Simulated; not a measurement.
The gradient vanishes at this geometry of Si(Me)4 (point group C3v).

```xyz
17

C     -0.3914    -1.2049    -1.4011
Si     0.0000     0.0016    -0.0006
C      0.0006     1.7800    -0.6690
C     -1.3075    -0.1693     1.3526
C      1.6983    -0.4088     0.7185
H     -1.3784    -0.9959    -1.8412
H     -0.3983    -2.2458    -1.0437
H      0.3547    -1.1330    -2.2072
H     -0.2244     1.8051    -1.7455
H      0.9783     2.2632    -0.5254
H     -0.7517     2.4009    -0.1606
H     -2.3120     0.0607     0.9655
H     -1.3322    -1.1913     1.7601
H     -1.1069     0.5190     2.1878
H      1.7292    -1.4352     1.1143
H      2.4850    -0.3216    -0.0464
H      1.9569     0.2749     1.5416
```
Charge 0, spin multiplicity 1.

Question: Is this stationary point a minimum or a saddle point for PBE/def2-TZVP, restricted? Give the evidence from the Hessian.

Answer: First-order saddle, 151i cm⁻¹. Modes (cm⁻¹): 151i, 152, 168, 168, 182, 182, 226, 230, 230, 570, 654, 672, 672, 678, 679, 679, 789, 789, 851, 851, 851, 1229, 1229, 1231, 1243, 1401, 1403, 1403, 1413, 1413, 1416, 1416, 1422, 2964, 2964, 2965, 2971, 3042, 3042, 3042, 3043, 3043, 3045, 3048, 3048. The lowest imaginary mode moves mainly H9, H11, H10. Stepping along it and relaxing lowers the energy by 1.34 kcal/mol: the bonds are kept (that point against this one: another conformation, C–Si–C–H torsions 60° against 0/60°), and the point group is then Td (minimum).
